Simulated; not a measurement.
Program: an electronic-structure code.

input.yaml

```yaml
crystal:
  periodic: [false, false, false]
  atoms:
    - { symbol: Na, position_ang: [-1.042359, -1.987925, 1.736659] }
    - { symbol: C, position_ang: [-0.020637, -0.784344, 0.3617] }
    - { symbol: C, position_ang: [-0.352292, 0.477152, 0.089607] }
    - { symbol: S, position_ang: [0.408082, 1.634116, -1.048658] }
    - { symbol: H, position_ang: [0.851071, -1.111042, -0.222809] }
    - { symbol: H, position_ang: [-1.192301, 0.965743, 0.575923] }
    - { symbol: H, position_ang: [1.348447, 0.8063, -1.492422] }
magnetization:
  spin_polarized: true
basis:
  gaussian: { orbitals: STO-3G }
hamiltonian:
  xc: hf
md:
  timestep: 0.5
  n_steps: 25
  ensemble: npt_langevin
  temperature: 100.0
  initial_velocities: maxwell_boltzmann
  seed: 125920
  pressure: 1.0
```

Run as:

```bash
$ dft run input.yaml --threads 1 --pin off --max-ram 2048MiB --backend cpu --events-out ev --progress --plain --runs-dir out
```

Problem. What does the program answer?

Solution. The program refused the input.

```
Error: invalid value for `basis.gaussian`: such a run doesn't read md.pressure; remove what it names
```

Time and hardware: the run behind this (7 atoms in its input) lasted 0.03 s of wall time on one thread of Arm Neoverse V2. The host was shared with other jobs. The program was a development build.
